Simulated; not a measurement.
Starting geometry of a relaxation: C3H6Ge (intended: SMILES C#C[CH2][GeH3]), every atom displaced at random, sigma 0.10 A.

```xyz
10

C      2.5542     0.3821     0.1831
C      1.1960    -0.1115     0.3555
C      0.0338    -0.7629     0.2090
Ge    -1.5025     0.4333    -0.1402
H      3.2963     0.8411    -0.0613
H     -0.1729    -1.4716     1.0524
H      0.0670    -1.6776    -0.8357
H     -2.8783    -0.2984    -0.1720
H     -1.2648     1.0662    -1.4288
H     -1.3289     1.5993     0.8380
```
Charge 0, spin multiplicity 1.

Method: PBE0/def2-TZVP, restricted as run.

After 10 energy evaluations the energy has fallen by 4.13 eV and the intended bonds are there. Against the start: Newly counted as bonds: C3–H7 (1.39 → 1.09 Å). The end point (Cs): minimum.

Final geometry:
Bonds (Å): C1–C2 1.202, C1–H5 1.064, C2–C3 1.443, C3–Ge4 1.978, C3–H6 1.093, C3–H7 1.093, Ge4–H8 1.539, Ge4–H9 1.535, Ge4–H10 1.535; angles (°): C2–C1–H5 179.3, C1–C2–C3 178.0, C2–C3–Ge4 111.3, C2–C3–H6 110.9, C2–C3–H7 110.9, Ge4–C3–H6 108.1, Ge4–C3–H7 108.1, H6–C3–H7 107.5, C3–Ge4–H8 108.8, C3–Ge4–H9 109.3, C3–Ge4–H10 109.3, H8–Ge4–H9 109.7, H8–Ge4–H10 109.7, H9–Ge4–H10 110.0.

Bonds are judged by distance (1.2 times the sum of covalent radii, 1.32 for bridging hydrogen, 1.5 where pieces are held stiffly; atoms across a flat four-ring of two O, N, S or halogen bridges, and doubly bridged s-block atoms, are not joined).
